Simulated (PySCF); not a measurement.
**Static response to an electric field**

C₁₀H₉F₃.
Cartesian coordinates in Å at the PBE0-D3(BJ)/def2-SVP level; atoms count from 1:
```
atom  x, y, z in Å
C1     1.3049    2.9618   -0.4523
C2     0.7324    1.9115   -0.2672
C3     0.0256    0.6603   -0.0680
C4    -0.6712    0.0851   -1.3493
C5    -1.6811   -0.9309   -0.7733
C6    -1.4478   -0.8308    0.7628
C7    -0.0688   -1.3956    0.9954
C8     0.8122   -0.5134    0.5076
C9     2.2778   -0.7146    0.3395
F10    2.6612   -1.9160    0.7818
F11    2.9923    0.1999    1.0001
F12    2.6289   -0.6297   -0.9522
C13   -1.1678    0.6683    0.9139
H14    1.8254    3.8882   -0.6089
H15   -1.1714    0.9036   -1.8867
H16    0.0721   -0.3573   -2.0255
H17   -2.7166   -0.6487   -1.0160
H18   -1.5221   -1.9532   -1.1449
H19   -2.2533   -1.2560    1.3750
H20    0.1602   -2.3953    1.3675
H21   -1.9897    1.3137    0.5683
H22   -0.8640    0.9569    1.9299
```

Level: CAM-B3LYP/def2-SVPD (PySCF), static field, nuclei fixed, core orbitals frozen in the response. The polarisability tensor in these axes (au):

```
x   112.87  14.71  -1.46
y    14.71 119.14  -7.91
z    -1.46  -7.91  93.20
```

Task: What are the eigenvalues, a third of the trace, and Δα (Δα² = ½Σ(αi − αj)² over the three pairs)?

Result: Principal values 90.56, 102.32 and 132.34 au; mean 108.40 au = 16.06 Å³ = 17.87 × 10⁻⁴⁰ C²·m²/J; Δα = 37.32 au (34 % of the mean).

Task: What is the dipole moment, and where does it point?

Result: (-3.32, -0.23, 0.03) D, 3.33 D in size, pointing from the negative to the positive side. Measured along this direction, the outermost atoms are F11 at the negative end and H17 at the positive end.

Task: What molar refraction does this α imply?

Result: Lorentz–Lorenz: R = (4π/3)N_A α = 2.5225 cm³/(mol·Å³) × 16.06 Å³ = 40.5 cm³/mol, in the limit of long wavelengths.

Task: What are the principal values of the traceless quadrupole moment, Θ = ½Σq(3rr − r²1), about the centre of nuclear charge?

Result: -5.38, -3.15, 8.53 D·Å. The values depend on the origin, since the dipole doesn't vanish. The electronic extent ⟨r²⟩ about the same centre is 2015 bohr², a root-mean-square distance of 2.42 Å for the 96 electrons.

Task: Rayleigh depolarisation ratio (linearly polarised light, static tensor)?

Result: ρ = 3Δα²/(45ᾱ² + 4Δα²) = 4177.5/(528821 + 5570.1) = 0.00782.

Task: Along which axes do the principal values lie, and how far do the nuclei extend along each?

Result: Largest value along (0.60, 0.78, -0.18), where the nuclei span 6.81 Å; middle along (0.78, -0.53, 0.33), 5.47 Å; least along (-0.16, 0.34, 0.93), 4.26 Å. The response follows the extents in order.

Task: Orientational against electronic polarisability at 350 K (dilute gas, rigid molecules)?

Result: In Gaussian units μ²/3kT = 76.39 Å³ against 16.06 Å³, a ratio of 4.76; the Debye molar polarisation (4π/3)N_A(α + μ²/3kT) is 233.2 cm³/mol, leaving out the vibrational part.

Geometry: PBE0-D3(BJ)/def2-SVP; no solvent, vibrations or thermal averaging.

Run time: the TDDFT CAM-B3LYP/def2-SVPD run behind this (22 atoms in its input) took 63 s (wall time) on 2 threads of AMD EPYC 9R45, with a peak memory of 2.2 GiB. The host was shared, so the time is rough.
